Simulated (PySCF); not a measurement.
ECD: `C(N)(=O)[C@@H]1OCO[C@@H](F)O1`, C$_{4}$H$_{6}$FNO$_{4}$

Cartesian coordinates in Å; atom numbers follow the order of the lines, from 1:
```xyz
16

N     2.0302    0.9221   -1.1059
C     1.5138    1.2994    0.0706
O     1.9169    2.2035    0.7545
C     0.2943    0.4403    0.4745
O     0.6079   -0.9189    0.3130
C    -0.5162   -1.7043    0.5761
O    -1.5931   -1.3533   -0.2714
C    -1.8647   -0.0142   -0.2063
F    -2.4327    0.2660    1.0251
O    -0.7784    0.7942   -0.3909
H     2.8373    1.4031   -1.4675
H     1.6644    0.1215   -1.5903
H     0.0130    0.6594    1.5187
H    -0.8249   -1.6008    1.6306
H    -0.2611   -2.7389    0.3441
H    -2.6144    0.2299   -0.9684
```

Computed, not measured: TDDFT B3LYP/def2-SVPD circular dichroism and optical rotation, one conformer, gas phase in PySCF. Geometry: GFN2-xTB.

The molecule is flexible and this is one conformer; a measurement averages over conformers. States above about 7.7 eV lie in this functional's continuum (it starts at minus the energy of the highest occupied orbital, well below the true ionisation energy for most functionals) and depend on the basis.

**Question.** Assign R or S to each stereocentre.

**Answer.** C4 R, C8 R.

**Question.** List the lowest 12 singlet excitations with oscillator and rotatory strengths.

**Answer.** Rotatory strengths R in 10⁻⁴⁰ esu² cm², velocity form and length form (origin at the centre of mass); f in length form.
| state | E (eV) | λ (nm) | f | R (velocity) | R (length) | main |
| --- | --- | --- | --- | --- | --- | --- |
| 1 | 5.52 | 225 | 0.0002 | -2.2 | -2.5 | HOMO→LUMO 0.98 |
| 2 | 6.97 | 178 | 0.017 | -3.5 | -3.6 | HOMO→LUMO+1 0.75, HOMO−1→LUMO 0.16 |
| 3 | 7.26 | 171 | 0.022 | -5.1 | -8.2 | HOMO−1→LUMO+1 0.70, HOMO−1→LUMO 0.13 |
| 4 | 7.36 | 169 | 0.102 | +3.7 | +6.2 | HOMO−1→LUMO 0.48, HOMO→LUMO+1 0.17 |
| 5 | 7.48 | 166 | 0.004 | -4.0 | -4.5 | HOMO−2→LUMO 0.93 |
| 6 | 7.66 | 162 | 0.015 | -17.8 | -17.7 | HOMO→LUMO+2 0.68, HOMO→LUMO+3 0.11 |
| 7 | 7.78 | 159 | 0.001 | +3.3 | +4.5 | HOMO−3→LUMO 0.65, HOMO→LUMO+3 0.21 |
| 8 | 7.85 | 158 | 0.069 | +26.2 | +27.0 | HOMO→LUMO+3 0.54, HOMO−3→LUMO 0.12 |
| 9 | 7.96 | 156 | 0.011 | +5.0 | +4.3 | HOMO−1→LUMO+2 0.78, HOMO−1→LUMO+1 0.13 |
| 10 | 8.10 | 153 | 0.006 | -5.9 | -6.3 | HOMO→LUMO+4 0.55, HOMO−2→LUMO+1 0.34 |
| 11 | 8.12 | 153 | 0.003 | +0.1 | 0.0 | HOMO−2→LUMO+1 0.57, HOMO→LUMO+4 0.31 |
| 12 | 8.18 | 152 | 0.002 | -1.7 | -1.6 | HOMO−1→LUMO+3 0.80 |

Among the states computed, the strongest CD band (largest |R|) is state 8. The largest dissymmetry factor in size, g = 4R/(D+G), with D and G the electric and magnetic dipole strengths, is -0.056 for state 1 (velocity form, f = 0.0003), among bands with |R| over 0.5. The mirror image has the same energies and oscillator strengths and all R with the opposite sign.

Run time: the PySCF run behind this (16 atoms in its input) took 1.7 min of wall time on one thread of Intel Xeon at 2.6 GHz, with a peak memory of 1.1 GiB. The host was shared, so the time is rough.
